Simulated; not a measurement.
Relaxation path of H9NSi3 (intended: SMILES [SiH3]N[SiH2][SiH3]) (torsions set: Si1-N2-Si3-Si4 = 0 deg, H5-Si1-N2-Si3 = -60 deg, N2-Si3-Si4-H11 = 120 deg). Method: B3LYP (VWN5)-D3(BJ)/def2-TZVP, restricted.

```xyz
13

Si     0.3251     0.7066     1.5225
N      0.1096    -1.0547     1.2725
Si    -0.1342    -1.3422    -0.4802
Si    -0.0670     0.5939    -1.5968
H      1.4982     1.1635     0.7631
H      0.5397     0.9889     2.9503
H     -0.8632     1.4294     1.0454
H     -0.7843    -1.3148     1.7457
H      0.9490    -2.2023    -0.9785
H     -1.4182    -2.0198    -0.7209
H      1.0254     0.5521    -2.5800
H      0.1641     1.6943    -0.6496
H     -1.3443     0.8050    -2.2934
```
Charge 0, spin multiplicity 1.

Energy above the end point at the optimiser's evaluations (trial steps that it rejected included):

| evaluation | kcal/mol |
|---|---|
| 1 | 21.27 |
| 4 | 3.00 |
| 8 | 0.84 |
| 11 | 0.57 |
| 14 | 0.31 |
| 17 | 0.11 |
| 21 | 0.07 |
| 24 | 0.04 |
| 27 | 0.01 |
| 30 | 0.00 |
| 34 | 0.00 |
| 37 | 0.00 |

Distances along the way (Å):

```tsv
evaluation	Si3–Si4	Si1–N2	N2–Si3
1	2.24	1.79	1.79
8	2.36	1.73	1.74
15	2.35	1.73	1.74
22	2.35	1.73	1.74
29	2.35	1.73	1.74
37	2.35	1.73	1.74
```

Outcome: the intended bonds are there; minimum (C1). Another start of this set ends 0.31 kcal/mol lower at this level (same bonds; that end against this one: another conformation, Si–N–Si–Si torsions 17° against 67°; C1).
